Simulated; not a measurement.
`OB(S)O[SiH3]` + `CNCO` → `CN([SiH3])CO` + `OB(O)S`  (ligand exchange at the Si–O bond)

Program: an electronic-structure code. Geometries: PBE0-D4/def2-TZVP. ΔE: electronic, gas phase. CCSD(T)/CBS is the MP2 limit (def2-TZVPP, def2-QZVPP) plus CCSD(T) − MP2 in def2-TZVPP, frozen cores. Functionals use def2-TZVPP. HSE06 is defined as in plane-wave codes. Each species was taken in one conformer, which may not be the lowest.

`OB(S)O[SiH3]`:

Cartesian coordinates in Å:
```
O -0.592 -0.389 -2.349
B -0.582 -0.098 -1.022
S -2.149 0.420 -0.216
O 0.599 -0.210 -0.374
Si 1.296 -0.040 1.098
H -1.448 -0.297 -2.771
H -1.648 0.584 1.018
H 1.866 -1.345 1.506
H 2.365 0.981 1.000
H 0.292 0.395 2.109
```

`CNCO`:

```xyz
11

C     0.154    1.430   -0.078
N     0.545    0.073    0.240
C    -0.465   -0.907   -0.059
O     0.046   -2.201    0.087
H     0.957    2.116    0.196
H    -0.767    1.765    0.424
H    -0.004    1.521   -1.156
H     0.806   -0.003    1.216
H    -0.812   -0.713   -1.085
H    -1.343   -0.863    0.603
H     0.883   -2.218   -0.390
```

`CN([SiH3])CO`:

Z-matrix (Å, degrees):
```
C
N 1 1.450
H 1 1.099 2 112.2
H 1 1.093 2 110.3 3 -120.6
H 1 1.092 2 110.3 3 120.4
Si 2 1.722 1 120.7 3 -93.1
C 2 1.432 1 114.7 3 68.6
H 6 1.494 2 114.9 1 73.5
H 6 1.486 2 107.5 1 -166.4
H 6 1.487 2 108.4 1 -46.2
O 7 1.408 2 112.9 1 68.1
H 7 1.098 2 108.5 1 -168.4
H 7 1.097 2 111.7 1 -49.2
H 11 0.962 7 107.3 2 56.6
```

`OB(O)S`:

Cartesian coordinates in Å:
```
O -0.498 -0.894 -0.634
B 0.121 -0.071 0.262
O 0.611 -0.595 1.413
S 0.362 1.730 0.056
H -0.822 -0.466 -1.426
H 0.459 -1.542 1.470
H -0.233 1.837 -1.141
```

| level | ΔE (kcal/mol) |
| --- | --- |
| BLYP-D4 | 9.2 |
| HSE06-D4 | 8.7 |
| BHLYP | 11.6 |
| SCS-MP2/def2-QZVPP | 10.0 |

What does CCSD(T)/CBS give? (Estimate.)

The calculation gave: +9.6 kcal/mol. The listed levels differ from it by -0.4, -0.9, 2.0, 0.4 kcal/mol.

What do rigid-rotor, harmonic-oscillator terms from PBE0-D4/def2-TZVP frequencies (298.15 K, 1 bar) make of the CCSD(T)/CBS value? (Best estimate.)

Computed: ΔZPE = -0.5 kcal/mol, ΔH = +9.1 kcal/mol, ΔS = -12 J/(mol·K), ΔG = +9.9 kcal/mol. Modes under 50 cm⁻¹ make the entropy rough.

Largest T1 diagnostic among the species: 0.013.

The D4 term adds −0.9 kcal/mol with B3LYP and −0.5 kcal/mol with PBE0; it sums over pairs of atoms, weighted by their polarisabilities, and B3LYP, whose exchange is more repulsive, gets the larger term. Leaving LDA and LC-ωPBE aside and taking each functional with its dispersion term where it has one, the values, not all of them listed here, spread over 3.7 kcal/mol, from revPBE-D4 to BHLYP-D4. LDA lies −1.2 kcal/mol from PBE without D4. From BLYP to BHLYP (50 % exact exchange), in def2-TZVPP and without D4, ΔE moves by +1.1 kcal/mol.

CCSD(T)/CBS has its own doubt, a few kJ/mol and more with outer-core shells, so smaller differences from it don't rank the levels.

B3LYP here is the variant with VWN-RPA as its local correlation; programs differ in this.

Wall-clock times of runs on species here (7 to 14 atoms): revPBE-D4/def2-TZVPP single point (4 runs), 0.7 to 2.4 s each on 2 to 4 threads; LC-wPBE/def2-TZVPP single point (3 runs), 0.95 to 3.1 s each on 2 to 4 threads; PBE0-D4/def2-TZVPP single point (4 runs), 1.1 to 3 s each on 2 to 4 threads; HSE06-D4/def2-TZVPP single point, 3.1 s on 2 threads; MP2/def2-QZVPP single point (4 runs), 6 to 47 s each on 2 to 4 threads; PBE0-D4/def2-TZVP vibrational analysis (4 runs), 46 s to 2.4 min each on 2 to 4 threads. They ran on various AMD EPYC, Arm Neoverse and Intel Xeon processors (where recorded). Some hosts were shared, and the program was a development build.
